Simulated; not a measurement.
`CN[SiH2]N`. Total charge 0; spin multiplicity 1.

Z-matrix (Å, degrees):
```
C
N 1 1.444
H 1 1.095 2 111.3
H 1 1.093 2 109.3 3 -118.3
H 1 1.098 2 113.5 3 121.9
Si 2 1.710 1 125.5 3 142.8
H 2 1.008 1 114.0 3 -57.0
N 6 1.711 2 108.2 1 -154.0
H 6 1.494 2 103.6 1 -28.6
H 6 1.495 2 117.4 1 89.6
H 8 1.006 6 121.8 2 61.0
H 8 1.006 6 120.4 2 -147.6
```

Task: What are the harmonic wavenumbers in cm⁻¹ at PBE0-D4/def2-TZVP (finite differences of forces, unscaled)? (Estimate.)

Result: Computed: 87, 148, 199, 260, 341, 391, 477, 608, 715, 780, 844, 881, 955, 989, 1101, 1147, 1165, 1412, 1457, 1487, 1519, 1576, 2162, 2178, 3006, 3061, 3110, 3614, 3620, 3713.

Task: Is this a minimum?

Result: Yes, all 30 modes are real.

Task: Give the ideal-gas thermochemistry at 298.15 K and 1 bar (rigid rotor, harmonic oscillator; point group C1, symmetry number 1).

Result: Zero-point energy 257.2 kJ/mol; H(298) − E = 277.7 kJ/mol; entropy 330.7 J/(mol·K), of which translation 162.9, rotation 105.5, vibration 62.2; G(298) − E = 179.1 kJ/mol. Modes under 100 cm⁻¹ are hindered rotations or soft bends, so the harmonic entropy is rough.

Task: Rotational constants (cm⁻¹)?

Result: 0.5697, 0.1007, 0.09218.

Wall-clock times of runs on this molecule (12 atoms): PBE0-D4/def2-TZVP relaxation, 18 s; PBE0-D4/def2-TZVP vibrational analysis, 99 s. They ran on 4 threads of AMD EPYC 7B13. The hosts were shared, and the program was a development build.
